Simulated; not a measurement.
Ac2+, configuration [Rn] 7s0.75 6d0.25 (fractional occupations, a model configuration). All-electron calculation, scalar-relativistic Kohn-Sham, exchange-only r2SCAN, spin-unpolarised, spherical densities, finite nucleus; meta-GGA in the generalised Kohn-Sham scheme; Fermi nuclear charge, rms radius 5.6697 fm. Program: a radial shooting solver on a logarithmic mesh with Libxc functionals. Some entries of the table are withheld. Estimate them.

| orbital | occ. | eigenvalue (hartree) | <r^2> (bohr^2) | <1/r> (bohr^-1) |
|---|---|---|---|---|
| 1s | 2 | -3936.891 | (1) | 115.7 |
| 2s | 2 | -728.5146 | 0.004310 | 27.27 |
| 2p | 6 | -612.0545 | 0.003792 | 23.16 |
| 3s | 2 | -182.5612 | 0.02757 | 10.09 |
| 3p | 6 | -149.8132 | 0.02924 | 8.918 |
| 3d | 10 | -119.8018 | 0.02433 | 8.295 |
| 4s | 2 | -46.04507 | 0.1285 | 4.380 |
| 4p | 6 | -35.28615 | 0.1488 | (2) |
| 4d | 10 | -23.87651 | 0.1637 | 3.508 |
| 4f | 14 | -11.62183 | 0.1689 | 3.152 |
| 5s | 2 | -10.28423 | 0.5738 | 1.931 |
| 5p | 6 | -7.04512 | 0.7282 | (3) |
| 5d | 10 | -3.46894 | 1.051 | 1.372 |
| 6s | 2 | (4) | 2.902 | 0.8117 |
| 6p | 6 | -1.21803 | 4.268 | (5) |
| 7s | 0.75 | -0.48396 | 16.79 | 0.3250 |
| 6d | 0.25 | -0.46637 | 10.08 | 0.4308 |

Answer. 
(1) 1s <r^2> (bohr^2): 0.0002873
(2) 4p <1/r> (bohr^-1): 3.889
(3) 5p <1/r> (bohr^-1): 1.674
(4) 6s eigenvalue (hartree): -1.98884
(5) 6p <1/r> (bohr^-1): 0.6581

The run behind this took 0.19 s on one thread (processor not recorded).
